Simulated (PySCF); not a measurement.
Input for PySCF:
```python
from pyscf import gto, scf, dft

mol = gto.Mole()
mol.atom = '''
    C    -1.626243    0.421561    0.240934
    Si   -0.015175   -0.467704   -0.113144
    C     1.649612    0.389614   -0.044192
    H    -1.755317    1.289424   -0.408521
    H    -2.494382   -0.226388    0.097462
    H    -1.661312    0.789338    1.268060
    H    -0.050438   -1.881064   -0.456824
    H     2.130270    0.408744   -1.024344
    H     2.338490   -0.123007    0.630506
    H     1.564934    1.423764    0.297223
'''
mol.basis = 'pcseg-1'
mol.charge = 0
mol.spin = 1
mol.verbose = 4
mol.build()

mf = dft.UKS(mol)
mf.xc = 'b3lyp'
mf.kernel()
```

Problem. Estimate the Mulliken (on the basis functions themselves) charges in atom order that B3LYP/pcseg-1 run with PySCF returns for this input.

Solution. C1 -0.44, Si2 0.26, C3 -0.44, H4 0.11, H5 0.11, H6 0.11, H7 -0.05, H8 0.11, H9 0.11, H10 0.11

Problem. What is the computed HOMO energy (B3LYP/pcseg-1)?

Solution. -4.15 eV

Problem. Predict the dipole moment from B3LYP/pcseg-1.

Solution. 0.82 D

Problem. Give the total energy at the level B3LYP/pcseg-1.

Solution. -369.8641 Eh

These values belong to the state on which the SCF converged, which isn't shown to be the lowest.
